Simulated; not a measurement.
Calculated with an electronic-structure code (gas phase, PBE0-D4/def2-TZVP geometries, no zero-point term in ΔE). CBS: MP2 limit from def2 TZ/QZ plus the TZ coupled-cluster correction, frozen cores. DFT in def2-TZVPP. For Ge outer-core shells are correlated without core-valence functions, which leaves a few kJ/mol of doubt a bond. Scalar relativity is left out up to krypton. One conformer a species, not always the lowest.

`CC(O)C#N` + `[SH][GeH3]` → `N#C[S][GeH3]` + `CCO`  (substitution at a C–C bond)

```
         level  ΔE (kcal/mol)
     revPBE-D4            1.9
       BLYP-D4            2.0
     r2SCAN-D4            3.5
       PBE0-D4            3.9
          BLYP            2.3
          PBE0            4.1
       r2SCANh            3.9
MP2/def2-QZVPP            4.0
```

Q: What does CCSD(T)/CBS give? (Estimate.)

A: the program gave: +5.0 kcal/mol. The listed levels differ from it by -3.1, -3.0, -1.5, -1.1, -2.7, -0.9, -1.1, -1.0 kcal/mol.

Q: What do rigid-rotor, harmonic-oscillator terms from PBE0-D4/def2-TZVP frequencies (298.15 K, 1 bar) make of the CCSD(T)/CBS value? (Best estimate.)

A: Computed: ΔZPE = +1.4 kcal/mol, ΔH = +6.4 kcal/mol, ΔS = 4 J/(mol·K), ΔG = +6.1 kcal/mol.

Largest T1 diagnostic among the species: 0.013.

Leaving LDA and LC-ωPBE aside and taking each functional with its dispersion term where it has one, the values, not all of them listed here, spread over 3.4 kcal/mol, from revPBE-D4 to ωB97X-V. LDA lies +1.6 kcal/mol from PBE without D4. From BLYP to BHLYP (50 % exact exchange), in def2-TZVPP and without D4, ΔE moves by +3.1 kcal/mol.

CCSD(T)/CBS has its own doubt, a few kJ/mol and more with outer-core shells, so smaller differences from it don't rank the levels.

Wall-clock times of runs on species here (6 to 10 atoms): BLYP-D4/def2-TZVPP single point (4 runs), 1.3 to 2.8 s each; PBE-D4/def2-TZVPP single point (4 runs), 1.5 to 3.3 s each; LC-wPBE/def2-TZVPP single point (2 runs), 2.5 to 3.3 s each; wB97X-V/def2-TZVPP single point (4 runs), 4.1 to 10 s each; MP2/def2-QZVPP single point (4 runs), 7.5 to 30 s each; PBE0-D4/def2-TZVP vibrational analysis (4 runs), 33 s to 3 min each. They ran on 2 threads of AMD EPYC 7B13 or Arm Neoverse V1 (where recorded). Some hosts were shared, and the program was a development build.
